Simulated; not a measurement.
Start from `C[O][InH][Br]` and change one element to get `COBBr`.

PBE0-D4/def2-TZVP geometries, multiplicity 1. Each molecule was computed in one conformer, which needn't be the lowest.

Elements past krypton have def2 core potentials. Scalar relativity is left out up to krypton.

| property | `C[O][InH][Br]` |
| --- | --- |
| size of the dipole moment (PBE/def2-TZVPP) / D | 1.25 |
| HOMO energy (PBE/def2-TZVPP) / eV | -6.31 |
| HOMO–LUMO gap (PBE0/def2-TZVPP) / eV | 6.21 |
| HOMO–LUMO gap (ωB97M-V/def2-TZVPP) / eV | 10.05 |
| size of the dipole moment (ωB97M-V/def2-TZVPP) / D | 1.39 |
| LUMO energy (PBE0/def2-TZVPP) / eV | -1.55 |

**Question.** Give the same properties after the change, and the shifts. (Best estimate.)

**Answer.** The program gave:
```
                                          property  `COBBr`  shift
    size of the dipole moment (PBE/def2-TZVPP) / D     2.76   1.51
                 HOMO energy (PBE/def2-TZVPP) / eV    -6.85  -0.54
              HOMO–LUMO gap (PBE0/def2-TZVPP) / eV     7.67   1.46
           HOMO–LUMO gap (ωB97M-V/def2-TZVPP) / eV    11.85   1.80
size of the dipole moment (ωB97M-V/def2-TZVPP) / D     2.93   1.54
                LUMO energy (PBE0/def2-TZVPP) / eV    -0.48   1.07
```

With PBE0 the HOMO falls by 0.40 eV and the LUMO rises by 1.07 eV, so the gap widens by about 1.47 eV. PBE moves the HOMO by -0.54 eV and ωB97M-V by -0.26 eV. Dipoles are sizes alone; their direction can turn.

Spin–orbit coupling is left out; it splits and shifts lone-pair levels of the heavy atoms by tenths of an eV.

Positive LUMOs are unbound, so they and the gaps depend on the basis.

Wall-clock times of runs on species here (8 atoms): PBE0-D4/def2-TZVPP single point (2 runs), 1.4 to 1.6 s each; B97M-V/def2-TZVPP single point (2 runs), 3.9 to 4.2 s each; wB97M-V/def2-TZVPP single point (2 runs), 4.8 to 5.5 s each; PBE0-D4/def2-TZVP relaxation (2 runs), 11 to 20 s each; PBE0-D4/def2-TZVP vibrational analysis (2 runs), 51 to 75 s each. They ran on 2 to 4 threads (processor not recorded). The program was a development build.
